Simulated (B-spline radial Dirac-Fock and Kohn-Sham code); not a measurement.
**Photoelectron lines of Hs⁶⁺ at 763 eV**

System: the Hs⁶⁺ ion, [Rn] 5f14 6d2 (predicted ground configuration).

Level of theory: independent-particle photoionisation in a Dirac-Hartree-Slater potential with a Latter tail, all multipoles, thresholds from Dirac-Fock ΔSCF; a radial B-spline solver. The asymmetry parameter β is from the dipole term alone. Kinetic energies are from the vacuum level. Open shells are spread statistically over j, without multiplet splitting.

The last column is dσ/dΩ = σ/(4π) · [1 + β P₂(cos θ)] at θ = 0° from the polarisation vector of linearly polarised light.

```
subshell  electrons  binding (eV)  kinetic (eV)  σ (kb)      β  dσ/dΩ (kb/sr)
      5s          2         744.8         18.22    30.4  -0.33           1.61
   5p1/2          2         641.8         121.2    28.3   0.74           3.92
   5p3/2          4         479.6         283.4     116  -0.10           8.30
   5d3/2          4         328.3         434.7    90.5  -0.40           4.33
   5d5/2          6         304.5         458.5     162   0.31           16.9
   5f5/2          6         126.8         636.2     225   0.51           27.0
   5f7/2          8         122.4         640.6       ?      ?              ?
      6s          2         190.1         572.9    8.75   0.29          0.900
   6p1/2          2         152.3         610.7    5.54   0.00          0.441
   6p3/2          4         118.5         644.5    25.7   0.40           2.86
   6d3/2        0.8         76.72         686.3    3.12   0.01          0.251
   6d5/2        1.2         74.07         688.9    5.27   0.68          0.705
```

Q: What are σ and β for 5f7/2?

A: σ = 299 kb, the largest of all subshells and 30 % of the total, and β = 0.59, which gives dσ/dΩ = 37.9 kb/sr.

Run: 11 s of CPU time on 1 thread of Intel(R) Xeon(R) Platinum 8488C (shared host), peak memory 0.47 GiB.

Values without a named source are computed, but for edge energies of neutral atoms, which are taken from tables.
